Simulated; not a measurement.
The numbers below are computed, except where a source is named.
Hs0.75+, 107.25 electrons, occupied as [Rn] 5f14 6d(3/2: 4, 5/2: 1.25) 7s2 (fractional occupations, a model configuration). Level of theory: Dirac Kohn-Sham, BLYP, spin-unpolarised, spherical densities, finite nucleus; Fermi nuclear charge, rms radius 5.97 fm (estimated from 0.836 A^(1/3) + 0.57 fm) (a radial shooting solver on a logarithmic mesh with Libxc functionals).

Unscreened Slater integrals over Kohn-Sham orbitals (cm^-1). Large and small components are both included.

integral          value
F0(6d5/2,6d5/2)   95646
F2(6d5/2,6d5/2)   49781
F4(6d5/2,6d5/2)   32846
F0(6d5/2,6d3/2)   99272
F2(6d5/2,6d3/2)   51611
G2(6d5/2,6d3/2)   51358
G4(6d5/2,6d3/2)   33971
F0(6d5/2,7s1/2)   81601
G2(6d5/2,7s1/2)   31981
F0(6d5/2,5f7/2)  121980
F2(6d5/2,5f7/2)   33815
F4(6d5/2,5f7/2)   16443
G1(6d5/2,5f7/2)   12299
G3(6d5/2,5f7/2)   10564
G5(6d5/2,5f7/2)  8367.5
F0(6d3/2,6d3/2)  103380
F2(6d3/2,6d3/2)   54119
F0(6d3/2,7s1/2)   83537
G2(6d3/2,7s1/2)   28980
F0(6d3/2,5f7/2)  130420
F2(6d3/2,5f7/2)   39093
G3(6d3/2,5f7/2)   13304
G5(6d3/2,5f7/2)   10441
F0(7s1/2,7s1/2)   73926
F0(7s1/2,5f7/2)   94449
G3(7s1/2,5f7/2)  4089.7
F0(5f7/2,5f7/2)  243720
F2(5f7/2,5f7/2)  123250
F4(5f7/2,5f7/2)   81684
F6(5f7/2,5f7/2)   60496

The run behind this took 0.2 s (wall time) on one thread (processor not recorded).
